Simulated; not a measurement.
A nudged elastic band was laid between two geometries of CH$_{6}$BNSi (10 atoms, charge 0, multiplicity 1).

The calculation used UKS PBE-D4/STO-3G.

- movable images: 5
- climbing image: yes
- spring: 5.0 eV/Å²
- optimiser: quadratic models (default)
- start path: through a guess of the saddle point
- force threshold: 0.03 eV/Å
- iteration limit: 60
- end points: relaxed

Image 0:

```xyz
10
Properties=species:S:1:pos:R:3
N -1.614 -0.642 -0.935
C -0.459 -1.103 0.008
B 0.590 -0.044 0.432
Si 1.349 1.604 0.446
H -1.081 -0.148 -1.730
H -1.999 0.223 -0.423
H 0.049 -1.956 -0.504
H -0.943 -1.552 0.909
H 1.375 2.113 1.819
H 2.733 1.504 -0.022
```

Image 6:

```xyz
10
Properties=species:S:1:pos:R:3
N -1.566 0.020 -0.596
C -0.658 -0.932 -0.114
B 0.766 -0.745 0.239
Si 1.494 0.931 0.316
H -1.301 1.034 -0.535
H -2.598 -0.156 -0.531
H 1.407 -1.691 0.501
H -1.159 -1.926 -0.080
H 0.756 2.179 0.112
H 2.859 1.287 0.688
```

**Question.** What changes between the two ends?

**Answer.** Bonds broken: C2–H7. Bonds formed: B3–H7.

**Question.** Give the energies along the band, and the barrier.

**Answer.** The forces met the threshold. The highest image is number 2 of 0 to 6, 0.59 eV above the first end and 2.43 eV above the last; the last end lies 1.83 eV below the first. Neighbouring images differ by up to 1.4 eV, so the band resolves the path poorly. A vibrational analysis at the climbing image gives one clearly imaginary mode, 916i cm⁻¹: a first-order saddle point. The orbitals stay closed-shell, which can raise the energy where a bond breaks towards radicals; this wasn't checked here. Limits of this set-up: minimal basis.

```tsv
image	path coordinate (Å)	energy (eV)	C2–H7 (Å)	B3–H7 (Å)
0	0.00	0.00	1.12	2.20
1	1.20	0.07	1.13	2.08
2	2.40	0.59	1.34	1.45
3	3.29	-0.84	1.99	1.18
4	4.19	-1.49	2.21	1.17
5	5.09	-1.74	2.26	1.17
6	5.98	-1.83	2.28	1.17
```

**Question.** What is the geometry of the highest image?

**Answer.** 
```xyz
10
Properties=species:S:1:pos:R:3
N -1.547 -0.597 -1.065
C -0.687 -0.769 0.105
B 0.464 0.067 0.513
Si 1.683 1.368 0.432
H -1.650 0.432 -1.288
H -2.512 -0.977 -0.856
H 0.547 -1.174 -0.231
H -1.008 -1.660 0.693
H 1.649 2.345 1.515
H 3.062 0.965 0.183
```

The band took 20 iterations and roughly 4 core-minutes.

The run took 3.9 min on 1 thread of Arm Neoverse V1, on a shared host, peak memory 0.11 GiB.
